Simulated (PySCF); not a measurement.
A species of formula C8H14N2 has this rotational fingerprint, computed with PBE0/pcSseg-1 in PySCF (dipole) on a GFN2-xTB geometry, gas phase:

```
Rotational constants : A = 2136, B = 719.4, C = 651.0 MHz
Dipole components    : |μa| = 1.45 D, |μb| = 1.85 D, |μc| = 0.27 D
Inertial defect      : -162.65 u·Å²
κ                    : -0.91
```

**Question.** Which candidate fits, each taken in the one conformer that was computed?
A. `[CH3:1][C:2]([CH3:3])([CH3:4])/[N:5]=[CH:6]/[C:7]#[C:8][CH2:9][NH2:10]` with C8–C9–N10–H 59° and -59°
B. `[CH3:1][CH2:2][CH2:3][CH2:4][n:5]1[cH:6][cH:7][c:8]([CH3:9])[n:10]1` with C1–C2–C3–C4 180°, C2–C3–C4–N5 179°, C3–C4–N5–C6 82°
C. `[CH2:1]=[CH:2][C:3]([CH:4]=[CH2:5])=[N:6][NH:7][CH2:8][CH2:9][CH3:10]` with C1–C2–C3–C4 6°, C2–C3–C4–C5 -127°, C3–N6–N7–C8 -166°, N6–N7–C8–C9 93°, N7–C8–C9–C10 -68°
D. `[CH2:1]=[CH:2]/[CH:3]=[N:4]/[N:5]([CH2:6][CH3:7])[CH:8]1[CH2:9][CH2:10]1` with C1–C2–C3–N4 180°, C3–N4–N5–C6 -175°, N4–N5–C6–C7 -81°, N4–N5–C8–C9 147°
E. `[CH3:1][CH2:2][CH2:3][CH2:4][n:5]1[n:6][cH:7][cH:8][c:9]1[CH3:10]` with C1–C2–C3–C4 -179°, C2–C3–C4–N5 66°, C3–C4–N5–N6 71°

**Answer.** C. It is C=CC(C=C)=NNCCC, a near-prolate asymmetric top, point group C1. The candidates at the same level (rigid rotor, commonest isotopes):

| SMILES | A (MHz) | B (MHz) | C (MHz) | μa (D) | μb (D) | μc (D) | Δ (u·Å²) | point group | rotor |
| --- | --- | --- | --- | --- | --- | --- | --- | --- | --- |
| C=C/C=N/N(CC)C1CC1 | 1974 | 797.5 | 615.9 | 2.25 | 1.25 | 0.27 | -69.12 | C1 | asymmetric top |
| CCCCn1nccc1C | 2109 | 861.2 | 775.9 | 0.97 | 2.42 | 0.46 | -175.16 | C1 | asymmetric top |
| CC(C)(C)/N=C/C#CCN | 3225 | 454.5 | 438.6 | 1.04 | 1.17 | 0.00 | -116.48 | Cs | near-prolate asymmetric top |
| C=CC(C=C)=NNCCC | 2136 | 719.4 | 651.0 | 1.45 | 1.85 | 0.27 | -162.65 | C1 | near-prolate asymmetric top |
| CCCCn1ccc(C)n1 | 3681 | 548.2 | 521.4 | 1.42 | 1.45 | 0.26 | -89.92 | C1 | near-prolate asymmetric top |

`CCCCn1ccc(C)n1` has A 72 % too high; `CC(C)(C)/N=C/C#CCN` has A 51 % too high; `C=C/C=N/N(CC)C1CC1` has B 11 % too high; `CCCCn1nccc1C` has B 20 % too high. No structure here is proved a minimum.

Time and hardware: 5 timed runs behind this (PBE0/pcSseg-1 NMR shielding; inputs of 24 atoms) took 41 s to 3 min of wall time each (median 53 s), on one thread of Arm Neoverse V1 (where recorded). Some hosts were shared with other jobs.
